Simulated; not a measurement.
Results of a calculation; reference values are marked as such.
Exchange energies: the exact (Fock) value of the Kohn-Sham orbitals and density-functional approximations, as 100 (|E| - |E exact|)/|E exact|, negative where the magnitude is too small. Species: Gd3+ [Xe] 4f7; Bi4+ [Xe] 4f14 5d10 6s1; No [Rn] 5f14 7s2; Ge2+ [Ar] 3d10 4s2; Ga3+ [Ar] 3d10. Level of theory: non-relativistic Kohn-Sham, exchange-only B88, spin-polarised, spherical densities, point nucleus (a radial shooting solver on a logarithmic mesh with Libxc functionals). Every spin shell is full or empty, so the densities are truly spherical. Functionals are evaluated on that one density, not self-consistently.

| functional | Gd3+ | Bi4+ | No | Ge2+ | Ga3+ |
|---|---|---|---|---|---|
| exact (hartree) | -235.744 | -365.077 | -511.660 | -76.8223 | -72.7405 |
| LDA | -4.21 | -3.77 | -3.36 | -5.63 | -5.78 |
| PBEsol | -1.92 | -1.80 | -1.58 | -2.43 | -2.52 |
| revPBE | -0.17 | -0.28 | -0.22 | 0.00 | -0.05 |
| AM05 | -3.95 | -3.57 | -3.20 | -5.13 | -5.23 |
| SOGGA | -1.93 | -1.80 | -1.59 | -2.45 | -2.55 |
| SCAN | +0.18 | +0.03 | +0.02 | +0.38 | +0.33 |
| MS2 | -0.54 | -0.69 | -0.64 | -0.22 | -0.26 |
| Tao-Mo | -0.73 | -0.85 | -0.78 | -0.43 | -0.47 |

Cost: 5 timed runs behind this took 0.13 to 0.27 s of wall time each (median 0.22 s), on one thread (processor not recorded).
